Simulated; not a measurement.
All-electron atom: the barium ion Ba+ in [Xe] 6s0.5 7s0.5 (fractional occupations, a model configuration). Calculated with a radial shooting solver on a logarithmic mesh with Libxc functionals: Dirac Kohn-Sham, RPBE, spin-unpolarised, spherical densities, finite nucleus; Fermi nuclear charge, rms radius 4.8378 fm.

Radial electron density D(r) = 4 pi r^2 rho(r):

```
   r/bohr * D(r) (the largest magnitude, 93.3, reaches the edge; | marks zero)
 0.004625 |               *
  0.00642 |                      *
 0.008913 |                               *
  0.01237 |                                       *
  0.01718 |                                           *
  0.02384 |                                         *
  0.03336 |                                     *
  0.04632 |                                         *
   0.0643 |                                                    *
  0.08925 |                                                      *
   0.1239 |                                           *
    0.172 |                                          *
   0.2388 |                                               *
   0.3315 |                             *
   0.4601 |                *
   0.6387 |                  *
   0.8867 |           *
    1.231 |    *
    1.709 |   *
    2.372 | *
    3.293 *
    4.571 *
    6.345 *
    8.809 *
    12.23 *
    16.97 *
```

D(r) has 5 maxima, at r = 0.0180, 0.0792, 0.224, 0.629, 8.67 bohr, and minima at 0.0350, 0.148, 0.460, 6.35 bohr, inside which lie 2.03, 11.19, 28.93, 54.52 electrons.

Cost: the run behind this needed 0.17 s of wall time on one thread (processor not recorded).
